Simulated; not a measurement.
Np7+, 86 electrons, occupied as [Hg] 5f1 6p3 6d2 (not the ground configuration). All-electron calculation, Dirac Kohn-Sham, BP86, spin-unpolarised, spherical densities, finite nucleus; open shells are shared between the two j in proportion to 2j + 1; Fermi nuclear charge, rms radius 5.7436 fm. Program: a radial shooting solver on a logarithmic mesh with Libxc functionals.

X-ray form factor f0, the Fourier transform of the density (f0(0) = 86):

| sin(theta)/lambda (1/angstrom) | f0 (electrons) |
|---|---|
| 0.05 | 85.288 |
| 0.1 | 83.272 |
| 0.15 | 80.270 |
| 0.2 | 76.682 |
| 0.25 | 72.873 |
| 0.3 | 69.105 |
| 0.4 | 62.179 |
| 0.5 | 56.184 |
| 0.6 | 50.966 |
| 0.8 | 42.409 |
| 1 | 35.914 |
| 1.25 | 29.713 |
| 1.5 | 24.805 |
| 2 | 18.036 |

Cost: the run behind this took 0.21 s (wall time) on one thread of Intel Xeon Platinum 8375C. The host was shared, so the time is rough.
